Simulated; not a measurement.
A set of 12 reactions (ligand exchange), with CCSD(T)/CBS values in kJ/mol:

```json
{"reaction": "`[CH3][AlH][SiH2]Cl` + `FCS` → `[CH3][AlH][S]CF` + `[SiH3]Cl`", "ΔE": "-115.6"}
{"reaction": "`F[SiH2][CH](F)[SnH3]` + HI → `[SnH3][I]` + `FC[SiH2]F`", "ΔE": "-139.5"}
{"reaction": "`C[B](C)[ZnH]` + `OC(F)F` → `FC(F)[O][ZnH]` + `CBC`", "ΔE": "-111.3"}
{"reaction": "`[CH3][GeH]([F])[SiH2]F` + CH₃NH₂ → `CN[SiH2]F` + `[CH3][GeH2][F]`", "ΔE": "-75.7"}
{"reaction": "`FB[SiH2]Cl` + `NC[SiH3]` → `[SiH3]CN[SiH2]Cl` + `BF`", "ΔE": "-97.6"}
{"reaction": "`F[C]1=C([SiH3])[CH2][AlH]1` + `N[SiH2]O[SiH3]` → `[SiH3]N[SiH2]O[SiH3]` + `F[C]1=C[CH2][AlH]1`", "ΔE": "-46.1"}
{"reaction": "`[SiH3]C1[SiH2][Te]1` + `[OH][SbH2]` → `[SiH3][O][SbH2]` + `C1[SiH2][Te]1`", "ΔE": "-78.4"}
{"reaction": "`F[SiH](F)[AlH2]` + `O[SiH3]` → `F[SiH](F)O[SiH3]` + `[AlH3]`", "ΔE": "-158.5"}
{"reaction": "`[SiH3][SiH]1O[SiH2][SiH2]1` + `[AlH2][SH]` → `[AlH2][S][SiH3]` + `O1[SiH2][SiH2][SiH2]1`", "ΔE": "-58.0"}
{"reaction": "`B[SiH2]N` + `N[SiH](N)O` → `N[SiH2]N[SiH](N)O` + BH₃", "ΔE": "-103.3"}
{"reaction": "`[SiH3][AlH][PH2]` + `OB(F)F` → `FB(F)OP` + `[AlH2][SiH3]`", "ΔE": "86.9"}
{"reaction": "`F[CH2][SnH3]` + H–F → `[F][SnH3]` + `CF`", "ΔE": "-88.2"}
```

Gas-phase electronic energies from the program, PBE0-D4/def2-TZVP geometries. CCSD(T)/CBS adds triple-zeta CCSD(T) − MP2 to the extrapolated MP2 energy (def2 sets, frozen cores). This one scheme is used for every species. DFT in def2-TZVPP. B3LYP here is the variant with VWN-RPA as its local correlation; programs differ in this. Elements past krypton have def2 core potentials. For Ge, I, Sb, Sn, Te outer-core shells are correlated without core-valence functions, which leaves a few kJ/mol of doubt a bond. Scalar relativity is left out up to krypton. One conformer a species, not always the lowest.

Question: Give the mean, mean absolute and largest difference (level minus CCSD(T)/CBS, kJ/mol) for: PBE-D4, r2SCAN-D4, PBE0-D4, B3LYP-D4, ωB97X-V, ωB97M-V, r2SCAN, PBE0, MP2/def2-TZVPP, SCS-MP2/def2-TZVPP, CCSD/def2-TZVPP, MP2/def2-QZVPP, SCS-MP2/def2-QZVPP, CCSD/CBS(def2). (An estimate is asked.)

Answer: the program gave:
```csv
level,mean,mean absolute,largest
PBE-D4,13.3,13.3,29.7
r2SCAN-D4,1.8,3.6,-9.4
PBE0-D4,8.0,8.2,17.3
B3LYP-D4,-0.3,3.8,-9.2
ωB97X-V,-0.4,4.0,-10.5
ωB97M-V,-2.0,3.0,-8.9
r2SCAN,1.9,4.1,-10.3
PBE0,8.2,9.4,19.8
MP2/def2-TZVPP,-3.8,5.7,-10.6
SCS-MP2/def2-TZVPP,-5.9,6.4,-9.7
CCSD/def2-TZVPP,-0.9,3.0,7.3
MP2/def2-QZVPP,-4.8,5.8,-11.1
SCS-MP2/def2-QZVPP,-6.9,6.9,-9.7
CCSD/CBS(def2),-1.8,2.4,-4.5
```

The largest T1 diagnostic in the set is 0.015, for `FC(F)[O][ZnH]` (customary mark 0.02).

CCSD(T)/CBS is a level of theory with its own doubt, and the functionals carry their triple-zeta basis error, so these figures describe this set and don't rank the functionals.

Wall times of runs on species here (2 to 15 atoms): PBE-D4/def2-TZVPP single point (48 runs), 0.2 to 7 s each on 2 to 4 threads, plus one NVIDIA H100 GPU for 2 of the runs; B3LYP-D4/def2-TZVPP single point (48 runs), 0.25 to 16 s each on 2 to 4 threads, plus one NVIDIA H100 GPU for 2 of the runs; CCSD(T)/def2-QZVPP single point (10 runs), 0.75 to 68 s each on 2 to 4 threads, plus one NVIDIA H100 GPU for one of the runs; wB97M-V/def2-TZVPP single point (48 runs), 0.55 to 30 s each on 2 to 4 threads, plus one NVIDIA H100 GPU for 2 of the runs; PBE0-D4/def2-TZVP relaxation (48 runs), 0.76 s to 7.7 min each on 2 to 4 threads, plus one NVIDIA H100 GPU for 4 of the runs; PBE0-D4/def2-TZVP vibrational analysis (39 runs), 1.2 s to 5.8 min each on 2 to 4 threads. They ran on various AMD EPYC, Arm Neoverse and Intel Xeon processors (where recorded). Some hosts and some GPUs were shared with other jobs. The program was a development build.
